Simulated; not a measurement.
The numbers below are computed, except where a source is named.
La, configuration [Xe] 5d1 6s2. Level of theory: scalar-relativistic Kohn-Sham, PBEsol, spin-polarised, spherical densities, point nucleus; open shells are filled with parallel spins first (spin-orbit coupling, left out, can overturn this in heavy ions) (a radial shooting solver on a logarithmic mesh with Libxc functionals).

Normalised radial functions P(r) = r R(r), r in bohr:

r,5p up
0.001028,0.0007
0.001404,0.0012
0.001903,0.0020
0.0026,0.0034
0.003524,0.0058
0.004814,0.0099
0.006524,0.0165
0.008913,0.0276
0.01208,0.0446
0.0165,0.0708
0.02237,0.1061
0.03056,0.1498
0.04141,0.1895
0.05657,0.2034
0.07667,0.1573
0.1047,0.0235
0.142,-0.1636
0.1939,-0.2945
0.2628,-0.2084
0.3591,0.1206
0.4866,0.4218
0.6648,0.3391
0.901,-0.1625
1.231,-0.7048
1.668,-0.8613
2.279,-0.6207
3.089,-0.2893
4.22,-0.0825
5.719,-0.0138
7.813,-0.0010
10.59,0.0000
14.47,0.0000

5p up: eigenvalue -22.563 eV, 3 radial nodes at r = 0.109, 0.325, 0.829 bohr, <r> = 1.81 bohr, 90 % of the charge inside 2.64 bohr.

Timing: the calculation behind this took 0.26 s on one thread (processor not recorded).
